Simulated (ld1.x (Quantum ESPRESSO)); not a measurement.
# Varying the TM potential for polonium

Base potential:

Po, norm-conserving Troullier–Martins (Kleinman–Bylander form), made with ld1.x (Quantum ESPRESSO) 7.5 (LDA (PZ), scalar-relativistic). Core [Xe] 4f14 5d10, reference 6s2 6p4. Waves: 6s (bound): rc 1.90 bohr; 6p (bound): rc 2.05 bohr. Local part: the p channel. Core correction: none.

All-electron outer shells of the reference configuration (LDA (PZ), scalar-relativistic, ld1.x):

```
shell  level (eV)  outermost node (bohr)  outermost maximum (bohr)
   5p     -106.27                   0.47                      0.83
   5d      -33.33                   0.50                      0.99
   6s      -17.20                   0.96                      1.79
   6p       -5.82                   1.11                      2.30
```

Cutoffs, loose and tight: the cutoffs (Ry, on a coarse ladder) from which the occupation-weighted sum of valence levels, in a spherical-Bessel basis at the reference potential, stays within 10 and 1 mRy of its value at 400 Ry. They do not see the model core or the augmentation charge, which bear on the density cutoff. Test errors are all-electron minus pseudo excitation energies from the reference, over the configurations 6s2 6p3; 6s2 6p2; 6s2 6p1; 6s2 6p3.5; 6s1 6p5; 6s2 6p4.3; 6s0 6p6 (two spin-polarised tests are not counted in the largest error). A dash means not determined; rows that change the core or the reference have their own tests.

| change | outcome | cutoff, loose | cutoff, tight | bound ghosts | largest test error (meV) |
| --- | --- | --- | --- | --- | --- |
| base | generated | 30 Ry | 50 Ry | none | +76 |
| core correction a·sin(br)/r model core inside 0.82 bohr | generated | 30 Ry | 50 Ry | none | -154 |
| core correction a·sin(br)/r model core inside 0.94 bohr | generated | 30 Ry | 50 Ry | none | -154 |
| core correction a·sin(br)/r model core inside 1.18 bohr | generated | 30 Ry | 50 Ry | none | -154 |
| core correction a·sin(br)/r model core inside 1.38 bohr | generated | 30 Ry | 50 Ry | none | -154 |
| core correction a·sin(br)/r model core inside 1.50 bohr | generated | 30 Ry | 50 Ry | none | -154 |
| core correction a·sin(br)/r model core inside 1.70 bohr | generated | 30 Ry | 50 Ry | none | -152 |
| core correction a·sin(br)/r model core inside 1.92 bohr | generated | 30 Ry | 50 Ry | none | -146 |
| core correction a·sin(br)/r model core inside 2.10 bohr | generated | 30 Ry | 50 Ry | none | -134 |

Q: What comes out with this change to the base: core correction a·sin(br)/r model core inside 2.32 bohr?

A: outcome: generated; cutoff, loose: 30 Ry; cutoff, tight: 50 Ry; bound ghosts: none; largest test error (meV): -108.

Run times: 10 timed runs behind this took 1.9 s of wall time each, on one thread (processor not recorded).
